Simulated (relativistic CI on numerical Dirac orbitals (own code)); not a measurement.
# Cubic crystal-field splitting of No3+ by operator equivalents

Problem. No3+ (5f13) sits in a cubic field with the Wybourne parameters B⁴₀ = -780 and B⁶₀ = 580 cm⁻¹. Find the levels of its ground J multiplet, neglecting the mixing with the other J.

Working.
1. One f hole has the ground level ²F7/2 with g_J = 8/7 and the Stevens factors β = −2/1155 and γ = 4/27027.
2. Stevens form: B₄ = β B⁴₀/8 = 0.1688 and B₆ = γ B⁶₀/16 = 0.00537 cm⁻¹, in H = B₄(O₄⁰ + 5O₄⁴) + B₆(O₆⁰ − 21O₆⁴).
3. For J = 7/2 the eigenvalues are E(Γ6) = 840B₄ − 25200B₆ = 6.6, E(Γ7) = −1080B₄ − 15120B₆ = -263.5 and E(Γ8) = 120B₄ + 20160B₆ = 128.4 cm⁻¹.
4. Order and energies above the lowest: Γ7 0.0, Γ6 270.1, Γ8 391.9 cm⁻¹. A Γ7 ground doublet has the isotropic |g| = 3.429.

Check. Diagonalising spin-orbit coupling (free-ion gap 18121 cm⁻¹, from a Dirac-Coulomb-Breit calculation) and field together in all 14 states gives Γ7 0.0, Γ6 278.8, Γ8 400.1 cm⁻¹, with |g| = 3.456. The other multiplet starts at 18253 cm⁻¹; the differences from the hand values come from J mixing and grow with the ratio of the field to that gap.
